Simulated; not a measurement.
Ionisation ladder of chromium, from Cr I to Cr XXII. Each ion is in the ground configuration listed by NIST, and IE = E(next ion) - E(this ion). All-electron calculation, scalar-relativistic Kohn-Sham, exchange-only LDA, spin-polarised, spherical densities, point nucleus; open shells are filled with parallel spins first. Program: a radial shooting solver on a logarithmic mesh with Libxc functionals.

| species | configuration | E (hartree) | IE, Delta-SCF (eV) | -e(HOMO) (eV) | HOMO | <r> HOMO (bohr) | IE, NIST (eV) | kind | error (eV) |
|---|---|---|---|---|---|---|---|---|---|
| Cr I | [Ar] 3d5 4s1 | -1046.73145 | 7.155 | 3.182 | 3d up | 1.51 | 6.767 | exp. | +0.388 |
| Cr II | [Ar] 3d5 | -1046.46852 | 16.431 | 10.268 | 3d up | 1.41 | 16.486 | exp. | -0.055 |
| Cr III | [Ar] 3d4 | -1045.86467 | 30.967 | 23.183 | 3d up | 1.22 | 30.96 | exp. | +0.008 |
| Cr IV | [Ar] 3d3 | -1044.72665 | 48.265 | 39.206 | 3d up | 1.10 | 49.16 | semi-emp. | -0.895 |
| Cr V | [Ar] 3d2 | -1042.95296 | 67.814 | 57.697 | 3d up | 1.02 | 69.46 | semi-emp. | -1.646 |
| Cr VI | [Ar] 3d1 | -1040.46083 | 89.288 | 78.255 | 3d up | 0.954 | 90.635 | exp. | -1.347 |
| Cr VII | [Ar] | -1037.17956 | 158.44 | 146.58 | 3p | 0.873 | 160.3 | semi-emp. | -1.9 |
| Cr VIII | [Ne] 3s2 3p5 | -1031.35711 | 182.57 | 170.45 | 3p down | 0.852 | 184.8 | semi-emp. | -2.2 |
| Cr IX | [Ne] 3s2 3p4 | -1024.64761 | 206.98 | 194.80 | 3p down | 0.833 | 209.5 | semi-emp. | -2.5 |
| Cr X | [Ne] 3s2 3p3 | -1017.04118 | 241.07 | 227.66 | 3p up | 0.809 | 244.5 | semi-emp. | -3.4 |
| Cr XI | [Ne] 3s2 3p2 | -1008.18210 | 268.26 | 254.62 | 3p up | 0.792 | 270.8 | semi-emp. | -2.5 |
| Cr XII | [Ne] 3s2 3p1 | -998.32374 | 295.64 | 281.99 | 3p up | 0.775 | 297 | semi-emp. | -1.1 |
| Cr XIII | [Ne] 3s2 | -987.45926 | 351.89 | 339.48 | 3s | 0.763 | 354.7 | semi-emp. | -2.8 |
| Cr XIV | [Ne] 3s1 | -974.52766 | 384.00 | 371.23 | 3s up | 0.750 | 384.16 | semi-emp. | -0.2 |
| Cr XV | [Ne] | -960.41589 | 1010.5 | 968.74 | 2p | 0.255 | 1011.6 | semi-emp. | -1.1 |
| Cr XVI | [He] 2s2 2p5 | -923.28090 | 1095.0 | 1052.7 | 2p down | 0.250 | 1097 | semi-emp. | -2.2 |
| Cr XVII | [He] 2s2 2p4 | -883.04028 | 1179.5 | 1137.6 | 2p down | 0.245 | 1188 | semi-emp. | -8.5 |
| Cr XVIII | [He] 2s2 2p3 | -839.69616 | 1299.3 | 1253.0 | 2p up | 0.238 | 1295 | semi-emp. | +4.5 |
| Cr XIX | [He] 2s2 2p2 | -791.94704 | 1392.8 | 1346.1 | 2p up | 0.234 | 1395 | semi-emp. | -1.7 |
| Cr XX | [He] 2s2 2p1 | -740.76299 | 1486.0 | 1439.8 | 2p up | 0.230 | 1495 | semi-emp. | -9.1 |
| Cr XXI | [He] 2s2 | -686.15390 | 1624.6 | 1590.0 | 2s | 0.265 | 1634.1 | semi-emp. | -9.5 |
| Cr XXII | [He] 2s1 | -626.45123 | 1718.1 | 1682.7 | 2s up | 0.261 | 1721.2 | theory | -3.1 |

Reference values: NIST Atomic Spectra Database (exp. = measured, semi-emp. = semi-empirical, theory = theoretical value adopted there). Errors are taken from the NIST values before rounding. The ionisation energy per charge of the ion left behind rises most, in proportion, at Cr XV ([Ne]), from 27.429 to 67.366 eV. Against the entries that are not theoretical the mean signed error is -0.4 % and the largest +5.7 %. Open shells are spherical and high-spin; term and fine-structure splittings are not resolved.

Timing: 23 timed runs behind this needed 0.03 to 3.3 s of wall time each (median 0.09 s), on one thread (processor not recorded).
